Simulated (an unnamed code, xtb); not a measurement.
PBE-D3(BJ) against CCSD(T) for BH3N, multiplicity 2. Each level is taken at its own relaxed geometries (xtb for GFN1-xTB; the unnamed code for the rest; where no basis is named, def2-TZVP; correlated levels with the program's default frozen cores; DFT functionals carry a dispersion term only where D3 is named; B3LYP without a tag has the VWN-RPA local term).

The structure compared is the lowest at CCSD(T) among those that both levels reach and that pass the checks made (modes over 15 cm⁻¹, clear bonding, no singlet with degenerate open orbitals and, where defined, T1 under 0.022 for singlets or 0.03 for open shells and <S²> within 0.1 of the pure value). Its geometry at PBE-D3(BJ):

```xyz
5

B      0.7897    -0.5025     0.0122
N     -0.5042    -0.0209     0.0014
H      1.7821     0.1742    -0.0078
H     -0.7449     0.9714    -0.0249
H     -1.3226    -0.6223     0.0191
```
Charge 0, spin multiplicity 2.

```
quantity                                GFN1-xTB  B3LYP/6-31G*  HF/6-31G*     HF  PBE-D3(BJ)  PBE0-D3(BJ)    MP2     CCSD(T)
--------------------------------------  --------  ------------  ---------  -----  ----------  -----------  -----  ----------
B[NH] (Cs) above [BH]N (Cs) (kcal/mol)      11.3           3.9          -      -         7.8          9.9      -  (withheld)
mean B–H bond (Å)                          1.199         1.197      1.191  1.189       1.201        1.195  1.191  (withheld)
mean N–B bond (Å)                          1.387         1.383      1.383  1.377       1.381        1.374  1.382  (withheld)
mean N–H bond (Å)                          1.006         1.014      0.997  0.994       1.019        1.009  1.009  (withheld)
highest mode (cm⁻¹)                         3580          3621       3899   3873        3534         3664   3678  (withheld)
harmonic zero-point energy (kcal/mol)      21.92         22.86      24.48  24.27       22.23        22.97  23.15  (withheld)
```

**Question.** Estimate the withheld CCSD(T) values from the levels shown.

**Answer.** 
- B[NH] (Cs) above [BH]N (Cs) (kcal/mol), CCSD(T): 9.5
- mean B–H bond (Å), CCSD(T): 1.195
- mean N–B bond (Å), CCSD(T): 1.384
- mean N–H bond (Å), CCSD(T): 1.011
- highest mode (cm⁻¹), CCSD(T): 3634
- harmonic zero-point energy (kcal/mol), CCSD(T): 22.91

PBE-D3(BJ) − CCSD(T): B[NH] (Cs) above [BH]N (Cs) (kcal/mol) -1.7; mean B–H bond (Å) +0.006; mean N–B bond (Å) -0.003; mean N–H bond (Å) +0.007; highest mode (cm⁻¹) -100; harmonic zero-point energy (kcal/mol) -0.67.

A dash: that level gave no like point that passes the checks.

Energy differences are electronic, without zero-point terms. The ab initio and DFT runs are unrestricted. Only some starts were tried; other isomers or loose complexes may lie lower. Modes are matched by rank, not by symmetry. 

CCSD(T) is a level with limits of its own, so these are differences from it and not errors. Differences are taken before rounding.
Like structures have the same bonds, angles within 12° and torsions within 30°; open shells and d-metal species must also agree within 0.045 Å and 12 % in the top mode, and such a diatomic may not be both longer by over 0.015 Å and stiffer by over 3 % at one level, to screen out the grossest mismatches of electronic state.
GFN1-xTB: This xTB method has no spin polarisation; the multiplicity only sets the occupations.
Bonds are judged by distance (1.2 times the sum of covalent radii, 1.32 for bridging hydrogen, 1.5 where pieces are held stiffly; atoms across a flat four-ring of two O, N, S or halogen bridges, and doubly bridged s-block atoms, are not joined).
